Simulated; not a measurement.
Consider the substitution at a C–N bond: `CN([SiH3])CO` + `NC=C=O` → `O=C=CNCO` + `CN[SiH3]`.

Calculated with an electronic-structure code (gas phase, PBE0-D4/def2-TZVP geometries, no zero-point term in ΔE). CBS: MP2 limit from def2 TZ/QZ plus the TZ coupled-cluster correction, frozen cores. Functionals use def2-TZVPP. B3LYP here is the variant with VWN-RPA as its local correlation; programs differ in this. Each species was taken in one conformer, which may not be the lowest.

Question: Is it downhill or uphill in electronic energy at CCSD(T)/CBS, and by how much? (Best estimate.)

Answer: The calculation gave: Uphill: ΔE = +18.5 kJ/mol.

Question: What do these levels give: PBE-D4, PBE0-D4, B2PLYP, r2SCAN, PBE0, B3LYP, MP2/def2-TZVPP, CCSD/def2-TZVPP, CCSD(T)/def2-TZVPP, MP2/def2-QZVPP, SCS-MP2/def2-QZVPP, MP2/CBS(def2)? (Estimate.)

Answer: the program gave: PBE-D4 20.0, PBE0-D4 19.1, B2PLYP 16.8, r2SCAN 17.8, PBE0 16.5, B3LYP 14.2, MP2/def2-TZVPP 20.8, CCSD/def2-TZVPP 18.4, CCSD(T)/def2-TZVPP 20.0, MP2/def2-QZVPP 19.8, SCS-MP2/def2-QZVPP 17.6, MP2/CBS(def2) 19.3 kJ/mol.

Largest T1 diagnostic among the species: 0.015.

The D4 term adds +4.8 kJ/mol with B3LYP and +2.6 kJ/mol with PBE0; it sums over pairs of atoms, weighted by their polarisabilities, and B3LYP, whose exchange is more repulsive, gets the larger term. In def2-TZVPP, CCSD(T) changes the Hartree–Fock value by +10.2 kJ/mol (the triples alone add +1.6 kJ/mol) and MP2 changes it by +11.0 kJ/mol.

Wall-clock times of runs on species here (7 to 14 atoms): PBE-D4/def2-TZVPP single point (4 runs), 1.4 to 4.6 s each; MP2/def2-QZVPP single point (4 runs), 8.5 to 35 s each; PBE0-D4/def2-TZVP relaxation (4 runs), 15 to 40 s each; PBE0-D4/def2-TZVP vibrational analysis (3 runs), 47 s to 2.8 min each. They ran on 2 to 4 threads of various Arm Neoverse and Intel Xeon processors (where recorded). Some hosts were shared, and the program was a development build.
